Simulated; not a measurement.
Results of a calculation; reference values are marked as such.
As I, 33 electrons, occupied as [Ar] 3d10 4s1 4p3 5s1 (not the ground configuration). Code: a radial shooting solver on a logarithmic mesh with Libxc functionals. Model: Dirac Kohn-Sham, SOGGA, spin-unpolarised, spherical densities, point nucleus; open shells fill j = l - 1/2 first.

X-ray form factor f0, the Fourier transform of the density (f0(0) = 33):

| sin(theta)/lambda (1/angstrom) | f0 (electrons) |
|---|---|
| 0.05 | 31.872 |
| 0.1 | 29.943 |
| 0.15 | 28.049 |
| 0.2 | 26.165 |
| 0.25 | 24.373 |
| 0.3 | 22.713 |
| 0.4 | 19.694 |
| 0.5 | 16.957 |
| 0.6 | 14.516 |
| 0.8 | 10.752 |
| 1 | 8.420 |
| 1.25 | 6.826 |
| 1.5 | 5.920 |
| 2 | 4.612 |

The calculation behind this took 0.12 s (wall time) on one thread (processor not recorded).
